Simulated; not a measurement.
Consider the homolysis of the C–Si bond: `[SiH3][CH2][GeH2][Cl]` → `[CH2][GeH2][Cl]`• + `[SiH3]`•.

Calculated with an electronic-structure code (gas phase, PBE0-D4/def2-TZVP geometries, no zero-point term in ΔE). CCSD(T)/CBS is the MP2 limit (def2-TZVPP, def2-QZVPP) plus CCSD(T) − MP2 in def2-TZVPP, frozen cores. This one scheme is used for every species. Functionals use def2-TZVPP. B3LYP here is the variant with VWN-RPA as its local correlation; programs differ in this. No spin–orbit coupling; open shells (•) take unrestricted orbitals. For Ge outer-core shells are correlated without core-valence functions, which leaves a few kJ/mol of doubt a bond. Scalar relativity is left out up to krypton. One conformer a species, not always the lowest.

```tsv
level	ΔE (kJ/mol)	difference from CCSD(T)/CBS
r2SCAN-D4	357.3	-35.6
PBE0-D4	375.0	-17.9
B3LYP-D4	369.2	-23.7
ωB97X-V	391.4	-1.5
B2PLYP	369.6	-23.3
PBE	364.4	-28.5
r2SCAN	354.5	-38.4
PBE0	365.9	-27.0
B3LYP	352.5	-40.4
HF/def2-TZVPP	267.1	-125.8
MP2/def2-TZVPP	398.0	5.1
CCSD/def2-TZVPP	369.9	-23.0
CCSD(T)/def2-TZVPP	380.1	-12.8
MP2/def2-QZVPP	405.3	12.4
SCS-MP2/def2-QZVPP	399.5	6.6
MP2/CBS(def2)	410.8	17.9
CCSD(T)/CBS	392.9	0
```

Largest T1 diagnostic among the species: 0.015.

In def2-TZVPP, CCSD(T) changes the Hartree–Fock value by +113.1 kJ/mol (the triples alone add +10.2 kJ/mol) and MP2 changes it by +131.0 kJ/mol; breaking electron pairs costs correlation energy, which Hartree–Fock lacks. The D4 term adds +16.8 kJ/mol with B3LYP and +9.2 kJ/mol with PBE0; it sums over pairs of atoms, weighted by their polarisabilities, and B3LYP, whose exchange is more repulsive, gets the larger term.

CCSD(T)/CBS has its own doubt, a few kJ/mol and more with outer-core shells, so smaller differences from it don't rank the levels.

Wall-clock times of runs on species here (4 to 11 atoms): PBE0-D4/def2-TZVPP single point (3 runs), 0.6 to 4.2 s each on 2 to 4 threads; wB97X-V/def2-TZVPP single point (3 runs), 2.7 to 11 s each on 2 to 4 threads; CCSD(T)/def2-QZVPP single point, 18 s on 2 threads; CCSD(T)/def2-TZVPP single point (3 runs), 2.5 s to 3.8 min each on 2 to 4 threads. They ran on various AMD EPYC and Arm Neoverse processors. The hosts were shared with other jobs. The program was a development build.
